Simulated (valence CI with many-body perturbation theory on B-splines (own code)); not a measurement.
**Missing levels of Fr38+**

Calculated by valence CI with perturbative core correlation (CI+MBPT): three valence electrons over a frozen Dirac-Fock core [Kr] 4d10, a basis of 7 s, 7 p, 7 d, 7 f, 4 g, 2 h functions for each j, with the one-electron correlation potential Σ1 (screened to all orders), the two-electron term Σ2, the three-electron term Σ3, Breit, model QED; selected single and double excitations, second order for the rest, scaled by the run's own slope (own B-spline code, finite nucleus).

The last digits are not significant, and no measured levels were compared; by estimate large intervals hold to a few tenths of a per cent, small ones and those within an open d or f shell to about a per cent. Excitations out of the core, of the other parity, are not computed and may begin above about 220 eV (a cautious bound); beyond it only levels of the ground parity were kept, without lifetimes.

```csv
Level,E (cm⁻¹)
(4f5/2^3) J=9/2,0.0
(4f5/2^3) J=3/2,?
(4f5/2^2 4f7/2) J=11/2 [a],?
(4f5/2^3) J=5/2,81365
(4f5/2^2 4f7/2) J=9/2 [a],?
(4f5/2^2 4f7/2) J=13/2,109930
(4f5/2^2 4f7/2) J=5/2 [a],116950
(4f5/2^2 4f7/2) J=3/2 [a],118550
(4f5/2^2 4f7/2) J=7/2 [a],119860
(4f5/2^2 4f7/2) J=15/2,?
(4f5/2^2 4f7/2) J=7/2 [b],139890
(4f5/2^2 4f7/2) J=1/2,158900
(4f5/2^2 4f7/2) J=11/2 [b],159160
(4f5/2^2 4f7/2) J=3/2 [b],?
(4f5/2^2 4f7/2) J=5/2 [b],161460
(4f5/2^2 4f7/2) J=9/2 [b],?
(4f5/2 4f7/2^2) J=13/2 [a],169270
(4f5/2 4f7/2^2) J=9/2 [a],192010
(4f5/2 4f7/2^2) J=15/2,195910
(4f5/2 4f7/2^2) J=7/2 [a],196690
```

Levels are named by their leading jj configuration (3d3/2^4 stands for four electrons in 3d with j = 3/2), which in mixed levels can hold well under half, so a name can repeat and another be missing. Letters in brackets count levels of one name in rising energy.

**Question.** The levels stand in rising order. What does the calculation give for the missing energies?

**Answer.** (4f5/2^3) J=3/2 51177; (4f5/2^2 4f7/2) J=11/2 [a] 70142; (4f5/2^2 4f7/2) J=9/2 [a] 99734; (4f5/2^2 4f7/2) J=15/2 135700; (4f5/2^2 4f7/2) J=3/2 [b] 159910; (4f5/2^2 4f7/2) J=9/2 [b] 167330.

The run behind this took 60 s of wall time on one thread of Intel Xeon at 2.3 GHz. The host was shared with other jobs.
